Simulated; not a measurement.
Reactions of C2H8AlFSi (`[CH3][AlH][CH2][SiH2]F`).

Isolated molecules relaxed with PBE0-D4/def2-TZVP; ΔE leaves out vibrations. CCSD(T)/CBS adds triple-zeta CCSD(T) − MP2 to the extrapolated MP2 energy (def2 sets, frozen cores). This one scheme is used for every species. DFT in def2-TZVPP. B3LYP here is the variant with VWN-RPA as its local correlation; programs differ in this. No spin–orbit coupling; open shells (•) take unrestricted orbitals. For Ge outer-core shells are correlated without core-valence functions, which leaves a few kJ/mol of doubt a bond. Scalar relativity is left out up to krypton. One conformer a species, not always the lowest. Close contacts that the SMILES don't draw, and that count in the energies: F···Al 2.07 Å in `C[CH]([AlH2])[SiH2]F`.

| reaction | CCSD(T)/CBS(def2) (kcal/mol) |
| --- | --- |
| `[CH3][AlH][CH2][SiH2]F` + H–F → `FC[SiH2]F` + `[CH3][AlH2]` | 35.3 |
| `[CH3][AlH][CH2][SiH2]F` → `[CH2][AlH][CH3]`• + `F[SiH2]`• | ? |
| `[CH3][AlH][CH2][SiH2]F` + `OBS` → `COBS` + `F[SiH2][CH2][AlH2]` | 23.1 |
| `[CH3][AlH][CH2][SiH2]F` + H–F → `[CH3][AlH][CH2]F` + `F[SiH3]` | 35.8 |
| `[CH3][AlH][CH2][SiH2]F` → `C[CH]([AlH2])[SiH2]F` | 12.7 |
| `[CH3][AlH][CH2][SiH2]F` + `[SH][GeH3]` → `[CH3][AlH][S][GeH3]` + `C[SiH2]F` | ? |
| `[CH3][AlH][CH2][SiH2]F` + H₂S → `[CH3][AlH][SH]` + `C[SiH2]F` | -26.0 |
| `[CH3][AlH][CH2][SiH2]F` + BH₃ → `B[SiH2][CH2][AlH][CH3]` + H–F | 37.9 |

Q: Fill in the missing values. (An estimate is asked.)

A: The calculation gave: `[CH3][AlH][CH2][SiH2]F` → `[CH2][AlH][CH3]`• + `F[SiH2]`•: +96.3 kcal/mol; `[CH3][AlH][CH2][SiH2]F` + `[SH][GeH3]` → `[CH3][AlH][S][GeH3]` + `C[SiH2]F`: -27.8 kcal/mol.

Largest T1 diagnostic: 0.014, for `F[SiH2]`•.

Wall-clock times of runs on species here (2 to 15 atoms): PBE0-D4/def2-TZVPP single point (19 runs), 0.15 to 5.5 s each; PBE0-D4/def2-TZVP vibrational analysis (17 runs), 1.2 s to 2.9 min each. They ran on 2 to 4 threads of various AMD EPYC and Arm Neoverse processors (where recorded). Some hosts were shared, so the times are rough. The program was a development build.
